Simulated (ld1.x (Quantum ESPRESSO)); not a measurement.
## Pseudopotential generation for nobelium: TM semilocal, PBEsol, scalar-relativistic.

Input for ld1.x (Quantum ESPRESSO) 7.5:

```
&input
   title='No', zed=102., rel=1, dft='PBESOL', iswitch=3,
   config='[Rn] 5f13.5 6d0.5 7s2 7p0',
   nld=4, rlderiv=2.75, eminld=-13.0, emaxld=5.0, deld=0.04
 /
 &inputp
   pseudotype=1, tm=.true., lloc=2,
   nlcc=.false.,
   file_pseudopw='No.pp', file_wfcaegen='ae.wfc', file_wfcncgen='nc.wfc'
 /
4
6S  1  0   2.00   0.00  1.80  1.80  0.0
6P  2  1   6.00   0.00  2.55  2.55  0.0
5F  4  3  13.50   0.00  1.10  1.10  0.0
5D  3  2  10.00   0.00  1.00  1.00  0.0
 &test
   configts(1)='5d10 5f13.5 6s2 6p6 6d0.5 7s2 7p0'
 /
```

Command:

```bash
ld1.x < No.in > No.out
```

Resulting log (shortened: banner, matrices, multipoles, cross overlaps and the repeated all-electron block are left out):

```
Program LD1 v.7.5
     --------------------------- All-electron run ----------------------------

     No
     scalar relativistic calculation

     atomic number is102.00
     dft =PBESOL   lsd =0 sic =0 latt =0  beta=0.20 tr2=1.0E-14
     Exchange-correlation= PBESOL
                           (   1   4  10   8   0   0   0)
     mesh =1299 r(mesh) =  99.48702 a.u. xmin = -7.00 dx = 0.01250
     1 Ry =  13.60569312 eV, c = 137.03599908

     n l     nl                  e(Ry)          e(Ha)          e(eV)
     1 0     1S 1( 2.00)    -11056.4760     -5528.2380   -150431.0190
     2 0     2S 1( 2.00)     -2154.1841     -1077.0921    -29309.1680
     2 1     2P 1( 6.00)     -1709.0943      -854.5472    -23253.4127
     3 0     3S 1( 2.00)      -560.9949      -280.4974     -7632.7243
     3 1     3P 1( 6.00)      -440.4655      -220.2328     -5992.8386
     4 0     4S 1( 2.00)      -151.0652       -75.5326     -2055.3466
     4 1     4P 1( 6.00)      -111.9490       -55.9745     -1523.1434
     3 2     3D 1(10.00)      -353.5250      -176.7625     -4809.9532
     5 0     5S 1( 2.00)       -35.0747       -17.5373      -477.2151
     5 1     5P 1( 6.00)       -22.4560       -11.2280      -305.5301
     4 2     4D 1(10.00)       -78.8224       -39.4112     -1072.4328
     6 0     6S 1( 2.00)        -4.8945        -2.4472       -66.5925
     5 2     5D 1(10.00)       -10.9978        -5.4989      -149.6333
     4 3     4F 1(14.00)       -45.7447       -22.8723      -622.3881
     6 1     6P 1( 6.00)        -2.0317        -1.0158       -27.6425
     5 3     5F 1(13.50)        -0.6278        -0.3139        -8.5415
     6 2     6D 1( 0.50)        -0.0656        -0.0328        -0.8930
     7 0     7S 1( 2.00)        -0.3476        -0.1738        -4.7294
     7 1     7P 1( 0.00)        -0.0717        -0.0358        -0.9751

     final scf error:  8.5E-15 reached in  24 iterations

     Etot =  -73167.870170 Ry,  -36583.935085 Ha, -995499.587993 eV

     Ekin =   91059.557746 Ry,   45529.778873 Ha, 1238928.398610 eV
     Encl = -189901.404810 Ry,  -94950.702405 Ha,-2583740.237468 eV
     Eh   =   26801.479828 Ry,   13400.739914 Ha,  364652.709776 eV
     Exc  =   -1127.502934 Ry,    -563.751467 Ha,  -15340.458911 eV

     normalization and overlap integrals

     s(1S/1S) =  1.000000  <r> =   0.0116  <r2> =    0.0002  r(max) =   0.0066
     s(2S/2S) =  1.000000  <r> =   0.0486  <r2> =    0.0028  r(max) =   0.0408
     s(2P/2P) =  1.000000  <r> =   0.0469  <r2> =    0.0027  r(max) =   0.0360
     s(3S/3S) =  1.000000  <r> =   0.1258  <r2> =    0.0182  r(max) =   0.1165
     s(3P/3P) =  1.000000  <r> =   0.1329  <r2> =    0.0205  r(max) =   0.1225
     s(4S/4S) =  1.000000  <r> =   0.2698  <r2> =    0.0822  r(max) =   0.2592
     s(4P/4P) =  1.000000  <r> =   0.2960  <r2> =    0.0995  r(max) =   0.2830
     s(3D/3D) =  1.000000  <r> =   0.1216  <r2> =    0.0173  r(max) =   0.1003
     s(5S/5S) =  1.000000  <r> =   0.5444  <r2> =    0.3314  r(max) =   0.5221
     s(5P/5P) =  1.000000  <r> =   0.6210  <r2> =    0.4329  r(max) =   0.5916
     s(4D/4D) =  1.000000  <r> =   0.3057  <r2> =    0.1074  r(max) =   0.2830
     s(6S/6S) =  1.000000  <r> =   1.1979  <r2> =    1.6053  r(max) =   1.0915
     s(5D/5D) =  1.000000  <r> =   0.7154  <r2> =    0.5813  r(max) =   0.6538
     s(4F/4F) =  1.000000  <r> =   0.2946  <r2> =    0.1006  r(max) =   0.2435
     s(6P/6P) =  1.000000  <r> =   1.5478  <r2> =    2.7115  r(max) =   1.3499
     s(5F/5F) =  1.000000  <r> =   1.0379  <r2> =    1.3337  r(max) =   0.7788
     s(6D/6D) =  1.000000  <r> =   3.6880  <r2> =   17.7020  r(max) =   2.2536
     s(7S/7S) =  1.000000  <r> =   3.6056  <r2> =   14.8157  r(max) =   3.0042
     s(7P/7P) =  1.000000  <r> =   6.0506  <r2> =   42.9621  r(max) =   4.7116

     ------------------------ End of All-electron run ------------------------

     --------------------- Generating NC pseudopotential ---------------------

      Generating local pot.: lloc=2, matching radius rcloc =   1.0000

      Wfc   6S  rcut= 1.822  Using Troullier-Martins method

      Wfc   6P  rcut= 2.522  Using Troullier-Martins method

      Wfc   5F  rcut= 1.105  Using Troullier-Martins method

     ------------------- End of pseudopotential generation -------------------

     Computing logarithmic derivative in   2.73545
     Message from routine run_pseudo:
     Warning: convergence not achieved

       Warning: n=3, l=1 expected 1 nodes, found 0
       Setting wfc to zero for this iteration
       (This warning will only be printed once per wavefunction)

     Computing logarithmic derivative in   2.73545
     Computing the partial wave expansion
     R is outside the sphere for l=    0 j= 0.00
     R is outside the sphere for l=    1 j= 0.00
       no projector for channel:   2
     R is outside the sphere for l=    3 j= 0.00

     ---------------------- Testing the pseudopotential ----------------------

     No
     scalar relativistic calculation

     atomic number is102.00   valence charge is 34.00
     dft =PBESOL   lsd =0 sic =0 latt =0  beta=0.20 tr2=1.0E-14
     mesh =1299 r(mesh) =  99.48702 xmin = -7.00 dx = 0.01250

     n l     nl             e AE (Ry)        e PS (Ry)    De AE-PS (Ry)
     3 2     5D   1(10.00)      -10.99785      -10.99797        0.00012
     4 3     5F   1(13.50)       -0.62779       -0.62773       -0.00006
     1 0     6S   1( 2.00)       -4.89446       -4.89446       -0.00000
     2 1     6P   1( 6.00)       -2.03169       -2.03169       -0.00000
     4 2     6D   1( 0.50)       -0.06563       -0.07236        0.00672  !
     2 0     7S   1( 2.00)       -0.34760       -0.43275        0.08514  !
     3 1     7P   1( 0.00)       -0.07167       -0.07167        0.00000

     eps = 3.8E-11  iter =201

     Etot =  -73167.870170 Ry,  -36583.935085 Ha, -995499.587993 eV
     Etotps = -1056.233140 Ry,    -528.116570 Ha,  -14370.783963 eV

     Ekin =     546.358976 Ry,     273.179488 Ha,    7433.592565 eV
     Encl =   -2473.288393 Ry,   -1236.644197 Ha,  -33650.802885 eV
     Ehrt =     936.025599 Ry,     468.012799 Ha,   12735.277054 eV
     Ecxc =     -67.370517 Ry,     -33.685258 Ha,    -916.622573 eV
     Epseu=       2.041195 Ry,       1.020598 Ha,      27.771877 eV

     ---------------------- End of pseudopotential test ----------------------
```

Generation and configuration tests took about 4.3 s on one core of a shared server CPU.

Transferability test of the new file with ld1.x, input:

```
&input
   title='No', zed=102., rel=1, dft='PBESOL', iswitch=2,
   config='[Rn] 5f13.5 6d0.5 7s2 7p0'
 /
 &test
   file_pseudo='No.pp', nconf=8,
   configts(1)='5d10 5f13.5 6s2 6p6 6d0.5 7s2 7p0',
   configts(2)='5d10 5f14 6s2 6p6 6d0 7s2 7p0',
   configts(3)='5d10 5f14 6s2 6p6 6d0 7s1 7p0',
   configts(4)='5d10 5f14 6s2 6p6 6d0 7s0 7p0',
   configts(5)='5d10 5f14 6s1 6p6 6d0 7s2 7p0',
   configts(6)='5d10 5f13 6s2 6p6 6d1 7s1 7p0',
   configts(7)='5d10 5f14 6s2 6p6 6d0 7s0 7p1',
   configts(8)='5d10 5f14 6s2 6p6 6d0 7s0 7p2'
 /
```

```bash
ld1.x < No.test.in > No.test.out
```

Pseudopotential blocks of its output, shortened (energy terms left out; the distinct warnings before each block abridged to one line each):

```
     Warning: convergence not achieved
     Warning: n=3, l=1 expected 1 nodes, found 0
     ---------------------- Testing the pseudopotential ----------------------

     n l     nl             e AE (Ry)        e PS (Ry)    De AE-PS (Ry)
     3 2     5D   1(10.00)      -10.99785      -10.99797        0.00012
     4 3     5F   1(13.50)       -0.62779       -0.62773       -0.00006
     1 0     6S   1( 2.00)       -4.89446       -4.89446       -0.00000
     2 1     6P   1( 6.00)       -2.03169       -2.03169       -0.00000
     4 2     6D   1( 0.50)       -0.06563       -0.07236        0.00672  !
     2 0     7S   1( 2.00)       -0.34760       -0.43275        0.08514  !
     3 1     7P   1( 0.00)       -0.07167       -0.07167        0.00000

     eps = 8.6E-11  iter =201

     Etot =  -73167.870170 Ry,  -36583.935085 Ha, -995499.587993 eV
     Etotps = -1056.233140 Ry,    -528.116570 Ha,  -14370.783963 eV

     ---------------------- End of pseudopotential test ----------------------

          Warning: convergence not achieved
     ---------------------- Testing the pseudopotential ----------------------

     n l     nl             e AE (Ry)        e PS (Ry)    De AE-PS (Ry)
     3 2     5D   1(10.00)      -10.76348      -10.78458        0.02110  !
     4 3     5F   1(14.00)       -0.42663       -0.44379        0.01716  !
     1 0     6S   1( 2.00)       -4.71179       -4.72399        0.01220  !
     2 1     6P   1( 6.00)       -1.88715       -1.89573        0.00858  !
     4 2     6D   1( 0.00)       -0.01873       -0.02435        0.00562  !
     2 0     7S   1( 2.00)       -0.30547       -0.37926        0.07379  !
     3 1     7P   1( 0.00)       -0.05517       -0.05517        0.00000

     eps = 3.2E-13  iter =201

     Etot =  -73168.115303 Ry,  -36584.057651 Ha, -995502.923195 eV
     Etotps = -1056.477124 Ry,    -528.238562 Ha,  -14374.103534 eV
     dEtot_ae =      -0.245133 Ry
     dEtot_ps =      -0.243984 Ry,   Delta E=      -0.001149 Ry

     ---------------------- End of pseudopotential test ----------------------

          Warning: convergence not achieved
     ---------------------- Testing the pseudopotential ----------------------

     n l     nl             e AE (Ry)        e PS (Ry)    De AE-PS (Ry)
     3 2     5D   1(10.00)      -11.27945      -11.36406        0.08461  !
     4 3     5F   1(14.00)       -0.94374       -1.02041        0.07667  !
     1 0     6S   1( 2.00)       -5.23208       -5.30281        0.07073  !
     2 1     6P   1( 6.00)       -2.40589       -2.46866        0.06277  !
     4 2     6D   1( 0.00)       -0.44040       -0.48769        0.04729  !
     2 0     7S   1( 1.00)       -0.71852       -0.84696        0.12843  !
     3 1     7P   1( 0.00)       -0.37293       -0.37293        0.00000

     eps = 3.2E-11  iter =201

     Etot =  -73167.608056 Ry,  -36583.804028 Ha, -995496.021760 eV
     Etotps = -1055.869438 Ry,    -527.934719 Ha,  -14365.835552 eV
     dEtot_ae =       0.262113 Ry
     dEtot_ps =       0.363702 Ry,   Delta E=      -0.101588 Ry

     ---------------------- End of pseudopotential test ----------------------

          ---------------------- Testing the pseudopotential ----------------------

     n l     nl             e AE (Ry)        e PS (Ry)    De AE-PS (Ry)
     3 2     5D   1(10.00)      -11.87462      -12.04022        0.16559  !
     4 3     5F   1(14.00)       -1.53979       -1.68926        0.14947  !
     1 0     6S   1( 2.00)       -5.83299       -5.97359        0.14060  !
     2 1     6P   1( 6.00)       -3.00143       -3.12580        0.12437  !
     4 2     6D   1( 0.00)       -0.94354       -1.04174        0.09821  !
     2 0     7S   1( 0.00)       -1.17600       -1.37500        0.19900  !
     3 1     7P   1( 0.00)       -0.73177       -0.21953       -0.51224  !

     eps = 4.8E-15  iter =123

     Etot =  -73166.664304 Ry,  -36583.332152 Ha, -995483.181353 eV
     Etotps = -1054.762852 Ry,    -527.381426 Ha,  -14350.779680 eV
     dEtot_ae =       1.205866 Ry
     dEtot_ps =       1.470288 Ry,   Delta E=      -0.264422 Ry

     ---------------------- End of pseudopotential test ----------------------

          Warning: convergence not achieved
     ---------------------- Testing the pseudopotential ----------------------

     n l     nl             e AE (Ry)        e PS (Ry)    De AE-PS (Ry)
     3 2     5D   1(10.00)      -11.72683      -11.73024        0.00342
     4 3     5F   1(14.00)       -1.35996       -1.36191        0.00195
     1 0     6S   1( 1.00)       -5.63720       -5.63377       -0.00344
     2 1     6P   1( 6.00)       -2.74168       -2.74495        0.00327
     4 2     6D   1( 0.00)       -0.60840       -0.62576        0.01736  !
     2 0     7S   1( 2.00)       -0.83835       -0.96910        0.13074  !
     3 1     7P   1( 0.00)       -0.43429       -0.43429        0.00000

     eps = 1.8E-11  iter =201

     Etot =  -73162.959910 Ry,  -36581.479955 Ha, -995432.780503 eV
     Etotps = -1051.308517 Ry,    -525.654259 Ha,  -14303.781060 eV
     dEtot_ae =       4.910260 Ry
     dEtot_ps =       4.924623 Ry,   Delta E=      -0.014363 Ry

     ---------------------- End of pseudopotential test ----------------------

          Warning: convergence not achieved
     ---------------------- Testing the pseudopotential ----------------------

     n l     nl             e AE (Ry)        e PS (Ry)    De AE-PS (Ry)
     3 2     5D   1(10.00)      -11.71938      -11.76803        0.04865  !
     4 3     5F   1(13.00)       -1.31347       -1.36034        0.04687  !
     1 0     6S   1( 2.00)       -5.55749       -5.60915        0.05166  !
     2 1     6P   1( 6.00)       -2.65461       -2.70442        0.04981  !
     4 2     6D   1( 1.00)       -0.54885       -0.59293        0.04408  !
     2 0     7S   1( 1.00)       -0.79555       -0.94770        0.15215  !
     3 1     7P   1( 0.00)       -0.41195       -0.41195        0.00000

     eps = 1.1E-10  iter =201

     Etot =  -73166.970753 Ry,  -36583.485376 Ha, -995487.350804 eV
     Etotps = -1055.219735 Ry,    -527.609867 Ha,  -14356.995887 eV
     dEtot_ae =       0.899417 Ry
     dEtot_ps =       1.013405 Ry,   Delta E=      -0.113988 Ry

     ---------------------- End of pseudopotential test ----------------------

          Warning: convergence not achieved
     ---------------------- Testing the pseudopotential ----------------------

     n l     nl             e AE (Ry)        e PS (Ry)    De AE-PS (Ry)
     3 2     5D   1(10.00)      -11.42187      -12.04022        0.61835  !
     4 3     5F   1(14.00)       -1.08702       -1.68926        0.60224  !
     1 0     6S   1( 2.00)       -5.37876       -5.97359        0.59483  !
     2 1     6P   1( 6.00)       -2.54938       -3.12580        0.57642  !
     4 2     6D   1( 0.00)       -0.54059       -0.39215       -0.14844  !
     2 0     7S   1( 0.00)       -0.80129       -0.53463       -0.26667  !
     3 1     7P   1( 1.00)       -0.44925       -0.13477       -0.31447  !

     eps = 2.0E-10  iter =201

     Etot =  -73167.259658 Ry,  -36583.629829 Ha, -995491.281556 eV
     Etotps = -1054.897626 Ry,    -527.448813 Ha,  -14352.613370 eV
     dEtot_ae =       0.610512 Ry
     dEtot_ps =       1.335514 Ry,   Delta E=      -0.725002 Ry

     ---------------------- End of pseudopotential test ----------------------

          Warning: convergence not achieved
     ---------------------- Testing the pseudopotential ----------------------

     n l     nl             e AE (Ry)        e PS (Ry)    De AE-PS (Ry)
     3 2     5D   1(10.00)      -11.05086      -12.04022        0.98936  !
     4 3     5F   1(14.00)       -0.71598       -1.68926        0.97328  !
     1 0     6S   1( 2.00)       -5.00717       -5.97359        0.96642  !
     2 1     6P   1( 6.00)       -2.17845       -3.12580        0.94734  !
     4 2     6D   1( 0.00)       -0.19872       -0.22622        0.02750  !
     2 0     7S   1( 0.00)       -0.46824       -0.53463        0.06639  !
     3 1     7P   1( 2.00)       -0.16825       -0.05047       -0.11777  !

     eps = 1.8E-11  iter =201

     Etot =  -73167.565175 Ry,  -36583.782587 Ha, -995495.438325 eV
     Etotps = -1054.863801 Ry,    -527.431900 Ha,  -14352.153162 eV
     dEtot_ae =       0.304995 Ry
     dEtot_ps =       1.369339 Ry,   Delta E=      -1.064344 Ry

     ---------------------- End of pseudopotential test ----------------------
```
